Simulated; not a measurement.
Gas-phase electronic energies from the program, PBE0-D4/def2-TZVP geometries. CBS: MP2 limit from def2 TZ/QZ plus the TZ coupled-cluster correction, frozen cores. This one scheme is used for every species. Functionals use def2-TZVPP. B3LYP here is the variant with VWN-RPA as its local correlation; programs differ in this. One conformer a species, not always the lowest.

`CBCF` + `NC[SiH3]` → `CBNC[SiH3]` + fluoromethane  (ligand exchange at a B–C bond)

```
             level  ΔE (kcal/mol)  difference from CCSD(T)/CBS
         r2SCAN-D4          -34.7                          0.6
          B3LYP-D4          -35.6                         -0.3
           ωB97X-V          -33.9                          1.4
            B2PLYP          -35.5                         -0.2
               PBE          -34.2                          1.1
            r2SCAN          -34.5                          0.8
              PBE0          -34.1                          1.2
             B3LYP          -34.7                          0.6
     HF/def2-TZVPP          -33.5                          1.8
CCSD(T)/def2-TZVPP          -35.9                         -0.6
       CCSD(T)/CBS          -35.3                            0
```

Largest T1 diagnostic among the species: 0.012.

The D4 term adds −0.9 kcal/mol with B3LYP and −0.6 kcal/mol with PBE0; it sums over pairs of atoms, weighted by their polarisabilities, and B3LYP, whose exchange is more repulsive, gets the larger term. In def2-TZVPP, CCSD(T) changes the Hartree–Fock value by −2.4 kcal/mol (the triples alone add −0.6 kcal/mol) and MP2 changes it by −3.2 kcal/mol.

CCSD(T)/CBS has its own doubt, a few kJ/mol and more with outer-core shells, so smaller differences from it don't rank the levels.

Wall-clock times of runs on species here (5 to 15 atoms): PBE0-D4/def2-TZVPP single point (4 runs), 0.55 to 2.3 s each on 2 to 4 threads; r2SCAN-D4/def2-TZVPP single point (4 runs), 1.4 to 3.9 s each on 2 to 4 threads; PBE0-D4/def2-TZVP relaxation (4 runs), 4.2 to 21 s each on 2 to 4 threads; PBE0-D4/def2-TZVP vibrational analysis (3 runs), 7.5 to 92 s each on 2 threads. They ran on various Arm Neoverse and Intel Xeon processors (where recorded). Some hosts were shared, and the program was a development build.
